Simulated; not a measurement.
The cerium ion Ce2+, 56 electrons, occupied as [Xe] 4f2. Calculated with a radial shooting solver on a logarithmic mesh with Libxc functionals: Dirac Kohn-Sham, LDA (Slater exchange, Perdew-Wang correlation), spin-unpolarised, spherical densities, finite nucleus; open shells fill j = l - 1/2 first; Fermi nuclear charge, rms radius 4.8771 fm.

Normalised radial functions P(r) = r R(r) (large component), r in bohr:

```
   r/bohr * 4d5/2, o 5s1/2 (the largest magnitude, 1.27, reaches the edge; | marks zero, & curves that meet)
 0.002091                             *o
 0.002415                             *o
 0.002811                             * o
 0.003247                             * o
  0.00375                             * o
 0.004365                             * o
 0.005041                             * o
 0.005822                             *  o
 0.006778                             *  o
 0.007828                             *  o
  0.00904                             *  o
  0.01052                             *  o
  0.01215                             *  o
  0.01404                             *  o
  0.01634                             *  o
  0.01887                             * o
  0.02179                             * o
  0.02537                             |&
   0.0293                             o*
  0.03384                            o|*
   0.0394                           o | *
   0.0455                          o  |  *
  0.05255                         o   |   *
  0.06117                        o    |    *
  0.07065                        o    |      *
  0.08159                        o    |       *
  0.09498                          o  |         *
   0.1097                            o|           *
   0.1267                             |o            *
   0.1475                             |   o          *
   0.1703                             |     o        *
   0.1967                             |      o      *
    0.229                             |      o   *
   0.2645                             |    o *
   0.3054                             |&
   0.3556                      *  o   |
   0.4106               *     o       |
   0.4742         *        o          |
   0.5521    *              o         |
   0.6376  *                   o      |
   0.7363   *                        o|
   0.8572      *                      |     o
     0.99          *                  |            o
    1.143               *             |                 o
    1.331                    *        |                   o
    1.537                       *     |                   o
    1.775                          *  |                o
    2.067                           * |            o
    2.387                            *|        o
    2.756                             *    o
    3.209                             *  o
    3.706                             *o
     4.28                             *o
    4.982                             &
    5.754                             &
    6.645                             &
    7.736                             &
    8.934                             &
```

4d5/2: eigenvalue -114.99 eV, 1 radial node at r = 0.309 bohr, <r> = 0.754 bohr, 90 % of the charge inside 1.14 bohr. 5s1/2: eigenvalue -50.152 eV, 4 radial nodes at r = 0.0303, 0.120, 0.316, 0.756 bohr, <r> = 1.54 bohr, 90 % of the charge inside 2.22 bohr.

The calculation behind this took 0.31 s of wall time on one thread (processor not recorded).
